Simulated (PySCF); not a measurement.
# From a computed spectrum to the compound

A species of 13 atoms with charge -1 has these harmonic modes (PBE0, small Gaussian bases with core potentials, PySCF 2.14.0):

| cm⁻¹ | km/mol | symmetry |
| --- | --- | --- |
| -24 | – | a |
| -23 | – | e |
| -23 | – | e |
| 54 | 16.3 | e |
| 54 | 16.3 | e |
| 113 | 5.8 | a |
| 367 | 105.0 | e |
| 367 | 105.0 | e |
| 401 | 0.1 | a |
| 560 | 1.2 | e |
| 560 | 1.2 | e |
| 594 | 0.0 | a |
| 644 | 79.2 | a |
| 663 | 73.8 | e |
| 663 | 73.8 | e |
| 1100 | 1.6 | e |
| 1100 | 1.6 | e |
| 1104 | 0.1 | a |
| 1431 | 0.1 | a |
| 1432 | 2.1 | e |
| 1432 | 2.1 | e |
| 1437 | 0.8 | e |
| 1437 | 0.8 | e |
| 1439 | 0.5 | a |
| 3005 | 145.2 | e |
| 3005 | 145.2 | e |
| 3009 | 0.3 | a |
| 3099 | 0.5 | e |
| 3099 | 0.5 | e |
| 3100 | 180.7 | a |
| 3109 | 0.0 | a |
| 3110 | 93.1 | e |
| 3110 | 93.1 | e |

(1) Which species is it, and in which structure?

## Answers

(1) [Hg(CH3)3]− (singlet):
```xyz
13

Hg    0.0000    0.0000   -0.0019
C     2.2712   -0.0115    0.0063
H     2.6792    0.7054   -0.7295
H     2.6531    0.2967    0.9975
H     2.6967   -1.0060   -0.2172
C    -1.1257    1.9727    0.0063
H    -1.9505    1.9675   -0.7295
H    -1.5835    2.1493    0.9975
H    -0.4771    2.8385   -0.2172
C    -1.1456   -1.9612    0.0063
H    -0.7287   -2.6730   -0.7295
H    -1.0696   -2.4460    0.9975
H    -2.2196   -1.8324   -0.2172
```
 Negative wavenumbers this small are taken as noise. 
 The answer isn't unique; the calculation gave this one.

Time and hardware: the PySCF run behind this (13 atoms in its input) took 1.9 min of wall time on 2 threads of AMD EPYC 7R43 (Zen 3). The host was shared, so the time is rough.
